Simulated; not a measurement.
Stretching the Ge1–H2 bond in GeH2O (SMILES [OH][GeH]) (multiplicity 1 held, fragments rigid). Energies count from the point at 1.623 Å.
Geometry at that point (charge 0, multiplicity 1):
```xyz
4

Ge    -0.23528    -0.20096     0.24734
H     -1.41086    -0.03172    -0.85874
O      1.02523     0.68083    -0.68890
H      0.73803     1.01575    -1.54508
```

Restricted levels (R-, RO-) in cc, def2 and unpolarised 6-31G sets keep to the state of the molecule at rest. Unrestricted levels (U-) break spin symmetry where that is lower. Active spaces are followed from a long bond inwards. Curves can end on different states.

Frozen-core correlation. Filled d and f shells under p-block atoms count as core.

Programs: an electronic-structure code with Gaussian orbitals.

```tsv
level	energy at R = 5.194 Å (kJ/mol)
U-HF/cc-pVTZ	214.4
R-r2SCAN/cc-pVTZ	408.1
R-B3LYP/cc-pVTZ	413.3
U-wB97X-V/cc-pVTZ	302.8
R-CCSD(T)/cc-pVTZ	208.6
U-CCSD(T)/cc-pVTZ	298.0
CASSCF(2,2)/cc-pVTZ	(withheld)
FIC-MRCISD on CASSCF(2,2)/cc-pVTZ	293.9
FIC-MRCISD+Q on CASSCF(2,2)/cc-pVTZ	298.0
```

The R-CCSD(T) value of 208.6 kJ/mol, far below the 298.0 of U-CCSD(T) and FIC-MRCISD+Q, is a failure of restricted coupled cluster on a broken bond and not the bond's true energy.

Task: Some entries are withheld; supply them.

Result: 
- CASSCF(2,2)/cc-pVTZ, energy at R = 5.194 Å (kJ/mol): 264.4

Doubts at one or more of the structures used: a spin-contaminated determinant (U-HF/cc-pVTZ, U-wB97X-V/cc-pVTZ, U-CCSD(T)/cc-pVTZ); a restricted determinant that unrestricted orbitals would lower (R-r2SCAN/cc-pVTZ, R-B3LYP/cc-pVTZ, R-CCSD(T)/cc-pVTZ); other coupled-cluster roots lie near (R-CCSD(T)/cc-pVTZ); T1 above 0.05 (R-CCSD(T)/cc-pVTZ).
